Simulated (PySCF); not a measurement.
A mixed set of molecules. Level of theory: PySCF 2.14.0, density-fitted response routines, TDDFT CAM-B3LYP/def2-SVPD, vertical, gas phase, core orbitals frozen in the response. Geometries: PBE0-D3(BJ)/def2-SVP; one conformer of each isolated species. Triplets are in the Tamm–Dancoff approximation. Atoms past krypton carry core potentials; spin–orbit coupling is left out.

Problem. Rank by computed lowest singlet excitation energy, lowest first.
A. `O[B](O)[GeH2][SH]`
B. `C/N=C\[C@@H]1CCOBO1`
C. `C=C[Te]C=C`
D. `C=Cc1ccc(S)cc1`
E. `CC[O+](CC)[Al-]([Cl])([Cl])[Cl]`
F. `C=CSc1ccccc1`
G. `N[Si@H](O[SiH3])N1C=CC=C1`

Solution. C (3.55 eV), D (4.58 eV), F (4.74 eV), B (4.89 eV), A (5.42 eV), G (5.93 eV), E (7.63 eV).

```tsv
SMILES	S1 (eV)	first f ≥ 0.01 (nm)	LUMO (eV)	HOMO (eV)	α (au)	S1 mainly
C=C[Te]C=C	3.55	253	0.16	-6.88	95.6	H→L (93%)
C=Cc1ccc(S)cc1	4.58	271	-0.22	-7.26	123.9	H→L (70%)
C=CSc1ccccc1	4.74	210	0.21	-7.56	112.3	H→L (93%)
C/N=C\[C@@H]1CCOBO1	4.89	180	0.68	-8.62	85.1	H→L (71%)
O[B](O)[GeH2][SH]	5.42	229	-0.09	-8.14	76.9	H→L+1 (71%)
N[Si@H](O[SiH3])n1cccc1	5.93	202	0.83	-7.39	111.8	H→L (77%)
CC[O+](CC)[Al-]([Cl])([Cl])[Cl]	7.63	157	0.57	-9.84	114.3	H→L (63%)
```

H and L stand for HOMO and LUMO.

- `C=C[Te]C=C`: Löwdin shares by element: HOMO tellurium 58%, carbon 30% or more; LUMO tellurium 65%, carbon 20% or more (atoms not listed hold the other 16%).
- `C=Cc1ccc(S)cc1`: Löwdin shares by element: HOMO carbon 38% or more, sulfur 27% (atoms not listed hold the other 36%); LUMO carbon 57% or more (atoms not listed hold the other 43%).
- `C=CSc1ccccc1`: Löwdin shares by element: HOMO sulfur 45%, carbon 45% or more; LUMO carbon 61% or more (atoms not listed hold the other 39%).
- `C/N=C\[C@@H]1CCOBO1`: Löwdin shares by element: HOMO nitrogen 53%, carbon 30% or more (atoms not listed hold the other 17%); LUMO carbon 29% or more, nitrogen 22%, boron 6% (atoms not listed hold the other 43%).
- `O[B](O)[GeH2][SH]`: Löwdin shares by element: HOMO sulfur 74%, hydrogen 11% or more, germanium 11%; LUMO oxygen 35%, boron 31%, hydrogen 12% or more (atoms not listed hold the other 22%).
- `N[Si@H](O[SiH3])n1cccc1`: Löwdin shares by element: HOMO carbon 84% (atoms not listed hold the other 16%); LUMO silicon 40%, hydrogen 9% or more, nitrogen 8% or more (atoms not listed hold the other 43%).
- `CC[O+](CC)[Al-]([Cl])([Cl])[Cl]`: Löwdin shares by element: HOMO chlorine 99%; LUMO aluminium 31%, chlorine 15% or more, carbon 7% or more (atoms not listed hold the other 47%).

Time and hardware: 7 timed runs behind this (TDDFT CAM-B3LYP/def2-SVPD; inputs of 10 to 19 atoms) took 39 s to 14 min of wall time each (median 3.2 min), on one thread of Arm Neoverse N1 (where recorded). Some hosts were shared with other jobs, which can slow a run.
